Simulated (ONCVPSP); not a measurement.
**How hard is this Zn ONCV potential?**

ONCVPSP 4.0.1 input, shortened (lines: element, Z, core and valence counts, functional; n l f; lmax; l rc ep ncon nbas qcut; lloc lpopt rc5 dvloc0; l nproj debl; icmod fcfact rcfact), PBE, scalar-relativistic:

```
  Zn 30.00    5    3        4      upf
    1    0    2.00
    2    0    2.00
    2    1    6.00
    3    0    2.00
    3    1    6.00
    3    2   10.00
    4    0    1.00
    4    1    1.00
    2
    0    1.85    0.00    5    8    4.30
    1    2.40    0.00    3    6    3.70
    2    1.40    0.00    3    7   10.70
    4    3    0.90    0.00
    0    2    1.80
    1    2    2.20
    2    2    2.10
    3    3.50    1.35
```

**Question.** For each optimised wave give the share of its norm inside rc, the residual kinetic energy above qcut (Ha) and the cutoffs (Ha) for errors of 10, 1, 0.1 and 0.01 mHa per electron.

**Answer.**

| wave | norm inside rc | residual KE | 10 mHa | 1 mHa | 0.1 mHa | 0.01 mHa |
| --- | --- | --- | --- | --- | --- | --- |
| 4s | 0.260 | 1.0e-04 | 4.2 | 6.6 | 10.0 | 44.1 |
| s projector 2 | 0.237 | 5.6e-03 | 8.4 | 13.0 | 46.5 | 62.9 |
| 4p | 0.198 | 1.8e-05 | 1.0 | 1.8 | 5.2 | 9.2 |
| p projector 2 | 0.165 | 1.7e-03 | 5.5 | 7.3 | 21.4 | 27.5 |
| 3d | 0.855 | 1.2e-05 | 40.9 | 47.1 | 52.4 | 60.3 |
| d projector 2 | 0.068 | 1.8e-05 | 38.4 | 46.5 | 52.9 | 66.8 |

The occupied waves need 47 Ha and 52 Ha for 1 and 0.1 mHa. Note: ghosts flagged at negative energy: s at -82.3 eV; GHOST(+) flagged for p at 94.8 eV, s at 587.1 eV. A true bound ghost makes a file unfit for plane-wave use. 1 of 4 tests not solved or not reliable.

The ONCVPSP run behind this took 3.4 s (wall time) on one thread (processor not recorded).
